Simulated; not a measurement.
Reactions of CH4F2Ge, SMILES `[CH3][GeH]([F])[F]`.

Isolated molecules relaxed with PBE0-D4/def2-TZVP; ΔE leaves out vibrations. CBS: MP2 limit from def2 TZ/QZ plus the TZ coupled-cluster correction, frozen cores. This one scheme is used for every species. Open shells (•) are unrestricted, without spin–orbit coupling. For Br, Ge outer-core shells are correlated without core-valence functions, which leaves a few kJ/mol of doubt a bond. Scalar relativity is left out up to krypton. Each species was taken in one conformer, which may not be the lowest.

```tsv
reaction	HF/CBS(def2) (kJ/mol)	CCSD(T)/CBS(def2) (kJ/mol)
`[CH3][GeH]([F])[F]` + H₂ → `[F][GeH2][F]` + CH₄	-40	-15
`[CH3][GeH]([F])[F]` + H₂ → `[CH3][GeH2][F]` + H–F	61	56
`[CH3][GeH]([F])[F]` → `[CH2]` (triplet) + `[F][GeH2][F]`	334	488
`[CH3][GeH]([F])[F]` + `O[SiH3]` → `[F][GeH]([F])[O][SiH3]` + CH₄	-80	-60
`[CH3][GeH]([F])[F]` → `CF` + `[F][GeH]`	269	289
`[CH3][GeH]([F])[F]` + `[ZnH][Br]` → `[CH3][Ge]([F])([F])[Br]` + `[ZnH2]`	99	82
`[CH3][GeH]([F])[F]` + `BN` → `B[NH][GeH]([CH3])[F]` + H–F	77	52
`[CH3][GeH]([F])[F]` + `C=CC[O][AlH2]` → `C=C[CH2][GeH]([F])[F]` + `C[O][AlH2]`	17	14
`[CH3][GeH]([F])[F]` + `CCO` → `CC[O][GeH]([F])[F]` + CH₄	-55	-44
`[CH3][GeH]([F])[F]` → `[CH3]`• + `[F][GeH][F]`•	267	385
```

Largest T1 diagnostic: 0.016, for `[ZnH2]`.

Wall-clock times of runs on species here: PBE0-D4/def2-TZVP vibrational analysis (20 runs), 0.15 s to 4.8 min each. They ran on 2 to 4 threads of various AMD EPYC and Arm Neoverse processors (where recorded), plus one NVIDIA H100 GPU for 2 of the runs. Some shared hosts and GPUs; development build.
